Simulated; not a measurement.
A set of 12 reactions (substitution), with CCSD(T)/CBS values in kJ/mol:

| reaction | ΔE |
| --- | --- |
| `CC[SiH](O)P` + `O[SiH2][O][GeH3]` → `CO[SiH2][O][GeH3]` + `C[SiH](O)P` | 46.1 |
| `CC[C](=O)[ZnH]` + NH₃ → `CCC(N)=O` + `[ZnH2]` | -47.5 |
| `C=CC(=C)F` + `S[Si](Cl)(Cl)Cl` → `C=CS[Si](Cl)(Cl)Cl` + `C=CF` | 43.8 |
| `CNNC` + `C[NH][GeH]([OH])[Cl]` → `C[NH][GeH]([Cl])[O]C` + `CNN` | 30.4 |
| `C=C(F)C(C)O` + HCl → `C=C(Cl)C(C)O` + H–F | -18.6 |
| `N[CH2][InH2]` + CH₃SH → `CSCN` + `[InH3]` | -1.9 |
| `C=C(C)[SiH3]` + `[SiH3]S` → `C=C(C)S[SiH3]` + SiH₄ | 32.0 |
| `[SiH3]C1=C(Cl)C1` + HBr → `ClC1=C(Br)C1` + SiH₄ | 85.0 |
| `CNC(=O)[SiH2]Cl` + `[OH][Mg][Cl]` → `C[O][Mg][Cl]` + `NC(=O)[SiH2]Cl` | 40.7 |
| `C[Si]C` + `[NH2][Al]([Cl])[Cl]` → `C[NH][Al]([Cl])[Cl]` + `C[SiH]` | 88.5 |
| `OC1([SiH3])CC1` + HCl → `[SiH3]C1(Cl)CC1` + H₂O | -32.6 |
| `CC(C)(C)[O][Ge][F]` + H₂S → `CC(C)(C)S` + `[OH][Ge][F]` | -20.7 |

Computed with an electronic-structure code on PBE0-D4/def2-TZVP structures; ΔE is electronic, products minus reactants. CBS: MP2 limit from def2 TZ/QZ plus the TZ coupled-cluster correction, frozen cores. This one scheme is used for every species. DFT in def2-TZVPP. B3LYP here is the variant with VWN-RPA as its local correlation; programs differ in this. def2 core potentials past Kr. For Br, Ge, In, Mg outer-core shells are correlated without core-valence functions, which leaves a few kJ/mol of doubt a bond. Scalar relativity is left out up to krypton. Each species was taken in one conformer, which may not be the lowest.

Problem. Give the mean, mean absolute and largest difference (level minus CCSD(T)/CBS, kJ/mol) for: ωB97X-V, B2PLYP, PBE, r2SCAN, PBE0, B3LYP, HF/def2-TZVPP, MP2/def2-TZVPP, SCS-MP2/def2-TZVPP, CCSD(T)/def2-TZVPP, MP2/def2-QZVPP, HF/CBS(def2), MP2/CBS(def2), CCSD/CBS(def2). (Best estimate.)

Solution. Computed: 
| level | mean | mean absolute | largest |
| --- | --- | --- | --- |
| ωB97X-V | -1.4 | 6.8 | -17.6 |
| B2PLYP | -0.5 | 5.2 | 12.7 |
| PBE | -1.2 | 6.1 | 15.4 |
| r2SCAN | -0.1 | 6.7 | 17.3 |
| PBE0 | -1.1 | 6.5 | -17.3 |
| B3LYP | 0.1 | 8.5 | 22.0 |
| HF/def2-TZVPP | -0.7 | 14.2 | 29.9 |
| MP2/def2-TZVPP | -2.0 | 3.5 | -6.9 |
| SCS-MP2/def2-TZVPP | -2.2 | 2.8 | -7.4 |
| CCSD(T)/def2-TZVPP | 0.0 | 3.3 | 7.2 |
| MP2/def2-QZVPP | -2.0 | 4.5 | -11.2 |
| HF/CBS(def2) | -0.6 | 14.0 | 29.5 |
| MP2/CBS(def2) | -2.0 | 5.4 | -14.1 |
| CCSD/CBS(def2) | 0.6 | 2.0 | 3.8 |

The largest T1 diagnostic in the set is 0.016, for `CC[C](=O)[ZnH]` (customary mark 0.02).

CCSD(T)/CBS is a level of theory with its own doubt, and the functionals carry their triple-zeta basis error, so these figures describe this set and don't rank the functionals.

Wall times of runs on species here (2 to 16 atoms): PBE0-D4/def2-TZVPP single point (46 runs), 0.15 to 14 s each on 2 to 4 threads, plus one NVIDIA H100 GPU for 7 of the runs; CCSD(T)/def2-QZVPP single point (12 runs), 0.75 s to 3.9 min each on 2 to 4 threads, plus one NVIDIA H100 GPU for one of the runs; PBE0-D4/def2-TZVP relaxation (46 runs), 0.6 s to 1.7 min each on 2 to 4 threads, plus one NVIDIA H100 GPU for 8 of the runs; PBE0-D4/def2-TZVP vibrational analysis (32 runs), 0.8 s to 5.1 min each on 2 to 4 threads, plus one NVIDIA H100 GPU for one of the runs. They ran on various AMD EPYC, Arm Neoverse and Intel Xeon processors (where recorded). Some hosts and some GPUs were shared, and the program was a development build.
